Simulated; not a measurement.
Values are calculated unless marked as measured or tabulated.
Isoelectronic series with 19 electrons, each ion in its NIST ground configuration. Level of theory: scalar-relativistic Kohn-Sham, PBE, spin-unpolarised, spherical densities, finite nucleus; Fermi nuclear charge, rms radius of each element as measured or else 0.836 A^(1/3) + 0.57 fm (a radial shooting solver on a logarithmic mesh with Libxc functionals). Total energies (hartree) and orbital eigenvalues (hartree):

ion    configuration  E (hartree)         3d         3p
Bh88+       [Ar] 3d1  -31079.9361  -475.8411  -520.3581
Hs89+       [Ar] 3d1  -31809.0196  -486.5003  -532.4412
Ds91+       [Ar] 3d1  -33307.5236  -508.1936  -557.1105

Estimate the row of Mt90+ ([Ar] 3d1).

Answer. E (hartree) -32550.9004; 3d -497.2845; 3p -544.6919.

Run times: 4 timed runs behind this took 0.12 s of wall time each, on one thread (processor not recorded).
